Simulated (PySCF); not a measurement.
Isomers of C7H9P.

All values: B3LYP/def2-SVPD (PySCF) at GFN2-xTB geometries, gas phase, one conformer each. Core orbitals are frozen in the response; Δα² is half the sum of the squared differences of the principal polarisabilities.

Question: Rank by HOMO energy, highest first.
A. `Cc1cccpc1C`
B. `[CH2:1]=[CH:2][c:3]1[cH:4][pH:5][cH:6][c:7]1[CH3:8]` with C1–C2–C3–C4 -5°
C. `[CH2:1]=[CH:2][c:3]1[cH:4][cH:5][c:6]([CH3:7])[pH:8]1` with C1–C2–C3–C4 -176°
D. `Cc1ccpc(C)c1`

Answer: C (-5.80 eV), B (-6.12 eV), D (-6.48 eV), A (-6.64 eV).

Question: Rank by HOMO–LUMO gap, lowest first.
A. `[CH2:1]=[CH:2][c:3]1[cH:4][cH:5][c:6]([CH3:7])[pH:8]1` with C1–C2–C3–C4 -176°
B. `[CH2:1]=[CH:2][c:3]1[cH:4][cH:5][p:6]([CH3:7])[cH:8]1` with C1–C2–C3–C4 -5°
C. `[cH:1]1[cH:2][cH:3][p:4]([CH:5]2[CH2:6][CH2:7]2)[cH:8]1` with C3–P4–C5–C6 169°
D. `Cc1cccpc1C`
E. `[CH2:1]=[CH:2][c:3]1[cH:4][pH:5][cH:6][c:7]1[CH3:8]` with C1–C2–C3–C4 -5°

Answer: A (4.12 eV), E (4.40 eV), B (4.56 eV), C (5.00 eV), D (5.21 eV).

Question: Rank by dipole moment, highest first.
A. `CC1=CC=CP=C1C`
B. `[CH2:1]=[CH:2][CH:3]=[C:4]=[P:5][CH:6]1[CH2:7][CH2:8]1` with C1–C2–C3–C4 -177°, C4–P5–C6–C7 36°
C. `[cH:1]1[cH:2][cH:3][p:4]([CH:5]2[CH2:6][CH2:7]2)[cH:8]1` with C3–P4–C5–C6 169°
D. `Cc1cc(ccp1)C`

Answer: D (1.99 D), A (1.84 D), B (1.45 D), C (1.17 D).

All values together:

| SMILES | μ (D) | HOMO (eV) | LUMO (eV) | α (Å³) | Δα (Å³) |
| --- | --- | --- | --- | --- | --- |
| C=CC=C=PC1CC1 | 1.45 | -6.47 | -1.46 | 17.82 | 13.84 |
| C=Cc1ccc(C)[pH]1 | 1.10 | -5.80 | -1.68 | 16.85 | 11.55 |
| Cc1ccpc(C)c1 | 1.99 | -6.48 | -1.37 | 16.03 | 9.13 |
| c1ccp(C2CC2)c1 | 1.17 | -6.39 | -1.40 | 15.27 | 7.42 |
| C=Cc1c[pH]cc1C | 1.13 | -6.12 | -1.72 | 16.32 | 9.94 |
| C=Cc1ccp(C)c1 | 1.07 | -6.17 | -1.61 | 16.88 | 12.46 |
| Cc1cccpc1C | 1.84 | -6.64 | -1.43 | 15.78 | 8.65 |

Conformers: `[CH2:1]=[CH:2][CH:3]=[C:4]=[P:5][CH:6]1[CH2:7][CH2:8]1` with C1–C2–C3–C4 -177°, C4–P5–C6–C7 36°; `[CH2:1]=[CH:2][c:3]1[cH:4][cH:5][c:6]([CH3:7])[pH:8]1` with C1–C2–C3–C4 -176°; `[cH:1]1[cH:2][cH:3][p:4]([CH:5]2[CH2:6][CH2:7]2)[cH:8]1` with C3–P4–C5–C6 169°; `[CH2:1]=[CH:2][c:3]1[cH:4][pH:5][cH:6][c:7]1[CH3:8]` with C1–C2–C3–C4 -5°; `[CH2:1]=[CH:2][c:3]1[cH:4][cH:5][p:6]([CH3:7])[cH:8]1` with C1–C2–C3–C4 -5°.

Timing: 7 timed runs behind this (TDDFT B3LYP/def2-SVPD; inputs of 17 atoms) took 29 to 74 s of wall time each (median 50 s), on one thread of various AMD EPYC and Arm Neoverse processors (where recorded). Some hosts were shared with other jobs, which can slow a run.
